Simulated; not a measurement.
All-electron atom: O V in [He] 2s2 (the NIST ground configuration). Calculated with a radial shooting solver on a logarithmic mesh with Libxc functionals: scalar-relativistic Kohn-Sham, SCAN, spin-unpolarised, spherical densities, finite nucleus; meta-GGA in the generalised Kohn-Sham scheme; Fermi nuclear charge, rms radius 2.6991 fm.

Local quantities along the radius. ELF = 1/(1 + alpha^2) is the electron localisation function; alpha = (tau - tau_W)/tau_unif compares the Pauli kinetic energy density with that of the uniform gas. tau is taken from the large components.

r (bohr),ELF,alpha
0.007851,1.000,3.364e-06
0.009744,1.000,5.238e-06
0.01219,1.000,8.409e-06
0.01513,1.000,0.00001347
0.01893,1.000,0.00002234
0.02349,1.000,0.00003710
0.02939,1.000,0.00006432
0.03648,1.000,0.0001124
0.04563,1.000,0.0002080
0.05664,1.000,0.0003927
0.07085,1.000,0.0008015
0.08794,1.000,0.001703
0.11,1.000,0.004052
0.1365,1.000,0.01037
0.1708,0.999,0.03144
0.212,0.989,0.1075
0.2652,0.829,0.4539
0.3292,0.194,2.040
0.4118,0.032,5.507
0.5111,0.089,3.195
0.6395,0.764,0.5554
0.8,0.993,0.08672
0.9929,1.000,0.01337
1.242,1.000,0.001795
1.542,1.000,0.0002279
1.929,1.000,0.00002216
2.394,1.000,1.900e-06
2.995,1.000,1.254e-07

On this mesh the ELF has minima near r = 0.41 bohr, which separate the shells.

The run behind this needed 0.11 s on one thread (processor not recorded).
